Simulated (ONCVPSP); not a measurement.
# Transferability test, ONCV potential for argon (Ar)

- Element: argon (Ar)
- Generator: ONCVPSP 4.0.1
- Type: optimised norm-conserving Vanderbilt (ONCV)
- Functional: LDA (Perdew-Wang 92)
- Relativity: scalar-relativistic
- Frozen core: [Ne]
- Valence charge: 8
- Reference configuration: 3s2 3p6
- Partial waves: 3s: rc 1.20 bohr, ncon 4, nbas 7, qcut 5 1/bohr, 2 projectors, debl 0.9 Ha; 3p: rc 1.40 bohr, ncon 4, nbas 7, qcut 5.2 1/bohr, 1 projector; d scattering state at 0.19 Ha: rc 1.50 bohr, ncon 3, nbas 6, qcut 7 1/bohr, 2 projectors, debl 1.9 Ha
- Local potential: polynomial inside 0.80 bohr (lpopt 1, dvloc0 0 Ha)
- Core correction: Teter function fitted to the true core (icmod 2), fcfact 0.4

Energies are relative to the spin-unpolarised reference configuration 3s2 3p6; without spin polarisation the order of configurations can differ from experiment.

```json
{"valence configuration": "3s2 3p5", "charge": "+1", "ΔE all-electron (eV)": "16.157", "error AE − PS (meV)": "+3.9"}
{"valence configuration": "3s2 3p4", "charge": "+2", "ΔE all-electron (eV)": "44.892", "error AE − PS (meV)": "+28"}
{"valence configuration": "3s2 3p3", "charge": "+3", "ΔE all-electron (eV)": "87.547", "error AE − PS (meV)": "+91"}
{"valence configuration": "3s2 3p5.5", "charge": "+0.5", "ΔE all-electron (eV)": "6.600", "error AE − PS (meV)": "+0.4"}
```

Cost: the ONCVPSP run behind this needed 1.7 s (wall time) on one thread (processor not recorded).
